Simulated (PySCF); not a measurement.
Two-component Hartree-Fock for Th⁸⁴⁺ (thorium, charge +84)

Start: [He] 2s2 2p2; 2p1/2 filled at m_j = -1/2, +1/2. Calculated with PySCF 2.14 in an uncontracted even-tempered set (16 s from 82 bohr⁻², ratio 2.4; 13 p from 110 bohr⁻², ratio 2.4; 5 d from 340 bohr⁻², ratio 2.6; 4 f from 510 bohr⁻², ratio 2.6): generalised Hartree-Fock with the X2C-1e Hamiltonian and a Gaussian nucleus; one run each with spin-orbit coupling (SO) switched off, then screened by Boettger's factors.

```csv
spinor shell,electrons,"ε, spin-free (eV)","ε, screened SO (eV)",weight of nominal j (screened SO),"rms radius, screened SO (bohr)"
1s1/2,2,-120992.7,-120828.1,1.000,0.0157
2s1/2,2,-29915.2,-29864.1,1.000,0.0620
2p1/2,2,-26852.8,-29472.8,1.000,0.0517
```

```tsv
quantity	spin-free	screened SO
E (hartree)	-13414.00233	-13610.45010
M_J	0	0
⟨J²⟩	2.000	0.000
⟨L²⟩	2.000	1.333
⟨S²⟩	2.000	1.333
```

Breit and QED terms are absent; they matter most for the inner s and p1/2 levels.

Densities and radii are taken from the X2C orbitals without a picture-change correction, which distorts them close to the nucleus.

Without spin-orbit coupling the j labels of p, d and f shells carry no meaning; the spin-free column gives the mean over the occupied spinors of each nl shell.

Run times: of two timed runs behind this, the shorter needed 3.4 s of wall time and the longer 7.6 s, on one thread of Arm Neoverse V1. The hosts were shared, so the times are rough. Work shared with other runs, such as the integrals, isn't counted.
